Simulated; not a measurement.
Exchange-correlation energy per electron (eV) across the periodic table, ions of charge +4 in their NIST ground configurations, period by period with the f blocks last; some elements are not shown. Calculated with a radial shooting solver on a logarithmic mesh with Libxc functionals: Dirac Kohn-Sham, LDA (Slater exchange, Perdew-Wang correlation), spin-unpolarised, spherical densities, finite nucleus; open shells fill j = l - 1/2 first; Fermi nuclear charge, rms radius of each element as measured or else 0.836 A^(1/3) + 0.57 fm.

C -43.23  N -38.03  O -37.30  F -38.17  Ne -39.86
Mg -44.51  Al -47.23  Si -50.12  P -50.60  S -51.36  Cl -52.23  Ar -53.25
K -54.38  Ca -55.61  Sc -56.92  Ti -58.32  V -59.58  Cr -60.91  Mn -62.30  Fe -63.74  Co -65.23  Ni -66.76  Cu -68.33  Zn -69.93  Ga -71.58  Ge -73.25  As -74.36  Se -75.50  Br -76.59  Kr -77.71
Rb -78.83  Sr -79.97  Zr -82.30  Nb -83.36  Mo -84.45  Tc -85.57  Ru -86.70  Rh -87.85  Pd -89.01  Ag -90.20  Cd -91.40  In -92.62  Sn -93.86  Sb -94.84  Te -95.84  I -96.81  Xe -97.79
Cs -98.77  Ba -99.76  Lu -118.4  Hf -119.8  Ta -121.0  W -122.1  Re -123.3  Os -124.5  Ir -125.7  Pt -126.9  Au -128.1  Hg -129.3  Tl -130.5  Pb -131.7  Bi -132.8  Po -134.0  At -135.1  Rn -136.2
Fr -137.3  Ra -138.5  Lr -157.9  Rf -159.4  Db -160.8  Sg -162.2  Bh -163.6  Hs -165.0
La -100.8  Ce -101.8  Pr -102.9  Nd -104.1  Pm -105.4  Sm -106.6  Eu -107.9  Gd -109.1  Tb -110.4  Dy -111.7  Ho -113.0  Er -114.4  Tm -115.7  Yb -117.1
Ac -139.6  Th -140.7  Pa -141.9  U -143.2  Np -144.4  Pu -145.7  Am -147.0  Cm -148.3  Bk -149.6  Cf -150.9  Es -152.3  Fm -153.7  Md -155.1  No -156.5

Timing: 101 timed runs behind this took 0.03 to 4.9 s of wall time each (median 0.18 s), on one thread (processor not recorded).
